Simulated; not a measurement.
These are the eigenvalues of the occupied orbitals of an atom or ion with whole-number occupations (eV). Method: scalar-relativistic Kohn-Sham, PBEsol, spin-polarised, spherical densities, finite nucleus; Fermi nuclear charge, rms radius of each element as measured or else 0.836 A^(1/3) + 0.57 fm; computed with a radial shooting solver on a logarithmic mesh with Libxc functionals.

| orbital | eigenvalue |
|---|---|
| 1s down | -113993.9 |
| 1s up | -113993.9 |
| 2s up | -22143.07 |
| 2s down | -22142.88 |
| 2p up | -18667.76 |
| 2p down | -18667.59 |
| 3s up | -6390.955 |
| 3s down | -6387.048 |
| 3p up | -5421.509 |
| 3p down | -5417.402 |
| 3d up | -4566.608 |
| 3d down | -4563.404 |
| 4s up | -2385.176 |
| 4s down | -2379.523 |
| 4p up | -2059.084 |
| 4p down | -2053.800 |
| 4d up | -1729.698 |
| 4d down | -1724.478 |
| 4f up | -1387.621 |
| 4f down | -1381.678 |

Which element is it, and in what charge state? The configuration may be excited. Open shells, if any, are filled with parallel spins first.

Answer. Z = 91, protactinium, charge +34: Pa34+ in [Kr] 4d10 4f11. The list shows which subshells hold electrons but not how many an open one holds; the 1s level, -4189.2 hartree, gives Z - s = 91.5 by -(Z - s)^2/2, which with screening and relativity narrows Z to a few neighbours, and the depths of the outer levels then fix element, charge and occupations together.

Cost: the calculation behind this took 0.19 s (wall time) on one thread (processor not recorded).
